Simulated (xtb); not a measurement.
HF5OW (SMILES [OH][W]([F])([F])([F])([F])[F]), singlet, from a rough starting geometry (GFN-xTB shapes and energies of metal compounds can be far from the true ones).

Input for xtb:
```
$ xtb mol.xyz --gfn 2 --opt vtight --json

# file mol.xyz
8

W     -0.14504226     0.28520231    -0.06754772
F     -0.91946058     1.85199342    -0.41920685
F      1.24682124     1.24293419     0.72801565
F      0.67699864     0.39551671    -1.69931475
F     -1.02638176     0.33017798     1.60174837
F     -1.61539341    -0.58799267    -0.87377236
O      0.65176345    -1.30399812     0.30782300
H      1.00498548    -2.23503995     0.50283361
```

Problem. What does this run give for the total energy at the end of the optimisation, HOMO-LUMO gap, dipole moment?

Solution. The optimisation ends with W–O–H in a straight line, whereas a hydroxide like this is expected to be bent; the dipole moment belongs to the linear shape. 
```
Property                                           Value
-------------------------------------------  -----------
total energy at the end of the optimisation  -31.1211 Eh
HOMO-LUMO gap                                    6.55 eV
dipole moment                                     4.09 D
```
